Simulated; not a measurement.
Am26+, configuration [Xe] 4f14 5d1. All-electron calculation, Dirac Kohn-Sham, PBE, spin-unpolarised, spherical densities, finite nucleus; open shells fill j = l - 1/2 first; Fermi nuclear charge, rms radius 5.9048 fm. Program: a radial shooting solver on a logarithmic mesh with Libxc functionals.

Unscreened Slater integrals over Kohn-Sham orbitals (eV). Large and small components are both included. Empty in this configuration: 5d5/2.

F0(5d3/2,5d3/2): 34.802
F2(5d3/2,5d3/2): 18.469
F0(5d3/2,5p3/2): 35.605
F2(5d3/2,5p3/2): 18.970
G1(5d3/2,5p3/2): 24.069
G3(5d3/2,5p3/2): 15.409
F0(5d3/2,5p1/2): 37.021
G1(5d3/2,5p1/2): 23.302
F0(5d3/2,5s1/2): 37.348
G2(5d3/2,5s1/2): 17.867
F0(5d3/2,5d5/2): 34.408
F2(5d3/2,5d5/2): 18.250
G2(5d3/2,5d5/2): 18.180
G4(5d3/2,5d5/2): 12.599
F0(5p3/2,5p3/2): 36.499
F2(5p3/2,5p3/2): 19.667
F0(5p3/2,5p1/2): 38.060
G2(5p3/2,5p1/2): 19.254
F0(5p3/2,5s1/2): 38.422
G1(5p3/2,5s1/2): 24.648
F0(5p3/2,5d5/2): 35.175
F2(5p3/2,5d5/2): 18.681
G1(5p3/2,5d5/2): 23.633
G3(5p3/2,5d5/2): 15.104
F0(5p1/2,5p1/2): 39.987
F0(5p1/2,5s1/2): 40.427
G1(5p1/2,5s1/2): 27.936
F0(5p1/2,5d5/2): 36.511
G3(5p1/2,5d5/2): 14.142
F0(5s1/2,5s1/2): 40.892
F0(5s1/2,5d5/2): 36.820
G2(5s1/2,5d5/2): 16.907
F0(5d5/2,5d5/2): 34.033
F2(5d5/2,5d5/2): 18.073
F4(5d5/2,5d5/2): 12.522

Time and hardware: the run behind this took 0.13 s (wall time) on one thread (processor not recorded).
